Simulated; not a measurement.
The cobalt ion Co14+, 13 electrons, occupied as [Ne] 3s1 3p1 4s1 (not the ground configuration).

All-electron calculation, scalar-relativistic Kohn-Sham, PBEsol, spin-polarised, spherical densities, finite nucleus; open shells are filled with parallel spins first; Fermi nuclear charge, rms radius 3.7875 fm. Program: a radial shooting solver on a logarithmic mesh with Libxc functionals.

Energy parts (hartree):
total: -1292.82387
kinetic: 1311.07683
electron-nucleus: -2860.03382
Hartree: 300.49006
exchange-correlation: -44.35695

Orbitals (lengths in bohr, moments of r in powers of bohr):
| orbital | occ. | eigenvalue (hartree) | <r^4> |
|---|---|---|---|
| 1s up | 1 | -296.3776 | 0.00004640 |
| 1s down | 1 | -296.2985 | 0.00004640 |
| 2s up | 1 | -49.83752 | 0.009732 |
| 2s down | 1 | -49.75086 | 0.009634 |
| 2p up | 3 | -45.25296 | 0.007223 |
| 2p down | 3 | -45.16123 | 0.007146 |
| 3s up | 1 | -17.54950 | 0.3392 |
| 3p up | 1 | -16.14863 | 0.3439 |
| 3d up | 0 | -14.14685 | 0.2781 |
| 4s up | 1 | -8.74089 | 4.357 |
| 4p up | 0 | -8.19285 | 4.726 |

The highest occupied level is 4s up at -237.85 eV. The configuration is held as typed, so some empty levels lie below it. The spin density at the nucleus is 219.9 e/bohr^3 (1s 0.4, 2s -0.7, 3s 163.0, 4s 57.1). The density falls to 0.001 e/bohr^3 at r = 2.23 bohr. Spin moment in Bohr magnetons: 3.

Time and hardware: the calculation behind this took 0.09 s of wall time on one thread (processor not recorded).
